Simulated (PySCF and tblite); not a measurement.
The numbers below are computed, except where a source is named.
System: C8H7Cl, numbered as in [Cl:1][C:2]1=[CH:3][C@@H:4]2[CH:5]=[CH:6][C@@H:7]3[C@H:8]1[C@H:9]23.

For the Cope rearrangement (breaking C8–C7, making C3–C5): electronic barrier 11.62 kcal/mol, zero-point change -1.01 kcal/mol, thermal and entropy terms at 350 K a further 0.21 kcal/mol (symmetry numbers apart). The minimum is C1, the saddle Cs. Geometries: PBE0-D3(BJ)/def2-SVP; energies: BHandHLYP/pcSseg-1 + D3(BJ); zero-point and thermal terms from GFN2-xTB harmonic modes (soft modes blended into free rotors). Rate constants are transition-state-theory values, counting equivalent paths, without tunnelling. (PySCF 2.14 with density fitting, tblite 0.8.)

(1) How many equivalent paths lead out of the minimum?

(2) Work out the rate at 350 K.

## Answers

(1) 1: the symmetry number of the minimum is 1, that of the saddle displaced along its mode 1.

(2) ΔG‡ = 10.82 kcal/mol; k_B T/h = 7.3×10¹² s⁻¹; exp(−ΔG‡/RT) = 1.8×10⁻⁷; times 1 gives k = 1.3×10⁶ s⁻¹. Wigner's tunnelling factor for the 404i cm⁻¹ mode would be 1.11.

Time and hardware: the calculation behind this (16 atoms in its input) took 4.3 min (wall time) on one thread of Arm Neoverse V1, with a peak memory of 0.93 GiB. The host was shared with other jobs.
